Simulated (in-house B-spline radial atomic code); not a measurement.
## HSE06 excitations of Po⁴⁺

Method: HSE06. Computed with a B-spline radial code for spherical atoms: linear response of the closed shell [Xe] 4f14 5d10 6s2 with the functional's adiabatic kernel; scalar-relativistic (spin-free one-electron X2C), finite nucleus, no spin-orbit coupling, no double excitations, S, P, D and F terms only; shells from n = 4 respond. Only terms of natural parity with L up to 3 were computed.

Spin-orbit coupling is strong here, so these LS terms don't match observed levels.

Command:
```bash
python run_td.py task.json out
```
Settings (radii: box in bohr, nucleus in fm):
```
Z                        84
electrons                80
configuration            [Xe] 4f14 5d10 6s2
hamiltonian              x2c
method                   hse06
box_radius               19.1
rms_radius               5.5628
intervals                70
```

Cost of the run: 4.4 s on 1 thread of Intel(R) Xeon(R) Platinum 8488C (Sapphire Rapids) (shared host).

The lowest states, in the order of their Tamm-Dancoff energies; the method's threshold (minus the highest occupied level) is 54.42 eV. Labels give the largest channel, * marks a mixed state, and oscillator strengths are full-response dipole values. Semilocal kernels can invert the small singlet-triplet splittings of Rydberg terms. Energies in eV:

| state | full response | Tamm-Dancoff | oscillator strength |
| --- | --- | --- | --- |
| 6s → 6p 3P | 12.839 | 12.941 | - |
| 6s → 6p 1P | ? | ? | ? |
| 6s → 6d 3D | 29.071 | 29.084 | - |
| 6s → 6d 1D | ? | ? | - |
| 6s → 7s 3S | 30.18 | 30.19 | - |
| 6s → 7s 1S | 30.89 | 30.92 | - |
| 6s → 5f 3F | 32.05 | 32.11 | - |
| 6s → 5f 1F | 33.14 | 33.15 | - |
| 5d → 6p 3P | 33.86 | 33.90 | - |
| 5d → 6p 3F | 34.31 | 34.32 | - |

Task: Where does 6s → 6d 1D lie?

Result: At 29.715 eV in full response, 29.732 eV in Tamm-Dancoff.

Task: Where does 6s → 6p 1P lie?

Result: At 16.010 eV in full response, 16.450 eV in Tamm-Dancoff, oscillator strength 1.65.

Task: How large is the singlet-triplet splitting of 6s → 6p (P terms) in Tamm-Dancoff?

Result: 3.51 eV, from the unrounded values.

Task: What polarisabilities and dispersion coefficient does the method give?

Result: Dipole 7.532 bohr³, quadrupole 16.72 bohr⁵, C6 41.37 hartree·bohr⁶ for two such species.
